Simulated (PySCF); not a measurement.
SMILES FC(F)(F)BC(F)(F)F (C₂HBF₆) (PBE0/def2-SVP optimised geometry):

```
10

B      0.408    -0.005     0.000
C     -0.391     1.378     0.000
F     -0.561     1.685     1.303
F     -1.594     1.328    -0.572
F      0.281     2.380    -0.569
C     -0.387    -1.391    -0.001
F      0.273    -2.380     0.603
F     -0.516    -1.716    -1.304
F     -1.607    -1.341     0.534
H      1.607    -0.005     0.000
```

Method: PBE0/def2-TZVP (PySCF).

### Question
What are the frontier orbital energies and the dipole moment?

### Answer
HOMO-2 -12.17 eV, HOMO-1 -10.87 eV, HOMO -10.39 eV, LUMO -3.33 eV, LUMO+1 1.37 eV; dipole moment 1.45 D.

On the same geometry PBE/def2-TZVP in PySCF gives HOMO-2 -9.94 eV, HOMO-1 -9.10 eV, HOMO -8.62 eV, LUMO -4.29 eV, LUMO+1 0.60 eV; dipole moment 1.25 D.

Meta-Löwdin charges at PBE0/def2-TZVP: B1 0.12, C2 0.70, F3 -0.27, F4 -0.26, F5 -0.26, C6 0.70, F7 -0.26, F8 -0.27, F9 -0.26, H10 0.06.
